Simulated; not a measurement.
Results of a calculation; reference values are marked as such.
The americium ion Am68+, 27 electrons, occupied as [Ar] 3d9.

Code: a radial shooting solver on a logarithmic mesh with Libxc functionals. Model: scalar-relativistic Kohn-Sham, LDA (Slater exchange, VWN5 correlation), spin-polarised, spherical densities, finite nucleus; open shells are filled with parallel spins first (spin-orbit coupling, left out, can overturn this in heavy ions); Fermi nuclear charge, rms radius 5.9048 fm.

Energy parts (eV):
total: -705575.03
kinetic: 859113.68
electron-nucleus: -1653883.09
Hartree: 97509.48
exchange-correlation: -8315.10

Orbitals (lengths in bohr, moments of r in powers of bohr; r(90%) holds 90 % of the orbital's charge):
orbital  occ.  eigenvalue (eV)  r(90%)
1s up       1        -129990.5  0.0242
1s down     1        -129990.3  0.0242
2s up       1        -28301.99  0.0852
2s down     1        -28296.56  0.0852
2p up       3        -24090.37  0.0837
2p down     3        -24085.57  0.0836
3s up       1        -10334.73   0.202
3s down     1        -10328.15   0.202
3p up       3        -9153.678   0.210
3p down     3        -9147.356   0.211
3d up       5        -8240.861   0.196
3d down     4        -8233.179   0.196

The highest occupied level is 3d down at -8233.2 eV. Spin moment in Bohr magnetons: 1. The electron density at the nucleus is 8.64e+06 e/bohr^3 (large components only). Summed over all electrons, <r^2> = 0.3789 bohr^2, which gives a Langevin (diamagnetic) susceptibility term of -0.3 x 10^-6 cm^3/mol. The spin density at the nucleus is -79.2 e/bohr^3 (1s -19.4, 2s -161.8, 3s 101.9). The density falls to 0.001 e/bohr^3 at r = 0.49 bohr.

Cost: the calculation behind this took 0.13 s of wall time on one thread (processor not recorded).
